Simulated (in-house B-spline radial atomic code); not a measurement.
Configurations of the radon ion Rn⁷⁺, with energies counted from [Xe] 4f14 5d10 6s1. Level of theory: Dirac-Hartree-Fock, average of configuration, Fermi nucleus of rms radius 5.6915 fm; calculated with an all-electron radial atomic-structure program (B-spline basis). Energies include first-order Breit, QED and recoil terms.

Occupations are held fixed; configurations that lie above the ionisation limit could autoionise.

```csv
configuration,E - E(ref) (eV),highest orbital,its <r> (bohr)
[Xe] 4f14 5d10 6f1,62.693,6f7/2,3.407
[Xe] 4f14 5d10 7f1,75.476,7f7/2,5.393
[Xe] 4f14 5d10 9s1,78.122,9s1/2,6.815
[Xe] 4f14 5d10 10d1,88.178,10d5/2,11.35
[Xe] 4f14 5d10 10f1,90.76,10f7/2,13.55
[Xe] 4f14 5d9 6s1 10f1,128.34,10f7/2,13.47
[Kr] 4d10 4f14 5s2 5p5 5d10 6s1 9d1,216.35,9d5/2,8.505
[Kr] 4d10 4f14 5s2 5p5 5d10 6s1 10g1,226.03,10g7/2,17
[Kr] 4d9 4f14 5s2 5p6 5d10 6s1 8p1,613.25,8p3/2,5.245
[Kr] 4d9 4f14 5s2 5p6 5d10 6s1 7f1,617.27,7f7/2,5.295
[Kr] 4d9 4f14 5s2 5p6 5d10 6s1 9g1,633.48,9g7/2,13.49
```

(1) Order these further configurations by energy, lowest first.
A. [Xe] 4f13 5d10 6s1 8d1
B. [Xe] 4f13 5d10 6s1 10g1
C. [Xe] 4f14 5d10 8f1
D. [Kr] 4d9 4f14 5s2 5p6 5d10 6s1 7g1
E. [Kr] 4d9 4f14 5s2 5p6 5d10 6s1 8g1

(2) How far above the reference does [Xe] 4f13 5d10 6s2 lie?

(3) How far above the reference does [Kr] 4d9 4f14 5s2 5p6 5d10 6s1 10p1 lie?

(4) How far above the reference does [Xe] 4f14 5d10 7g1 lie?

(5) One of these lies 104.4 eV from the reference. Which?
A. [Xe] 4f14 5d9 5g1 6s1
B. [Xe] 4f13 5d10 6s1 7d1
C. [Kr] 4d10 4f14 5s2 5p5 5d10 5g1 6s1
D. [Xe] 4f13 5d10 6s1 9g1

Results:

(1) C (82.892 eV), A (297.39 eV), B (314.17 eV), D (626.25 eV), E (630.53 eV).

(2) 218.41 eV; its least bound orbital is 6s1/2 with <r> = 1.638 bohr.

(3) 628.15 eV; its least bound orbital is 10p3/2 with <r> = 10.01 bohr.

(4) 84.086 eV; its least bound orbital is 7g7/2 with <r> = 7.687 bohr.

(5) A.

Run times: 24 timed runs behind this needed 0.87 to 1.7 s of wall time each (median 1.2 s), on one thread (processor not recorded).
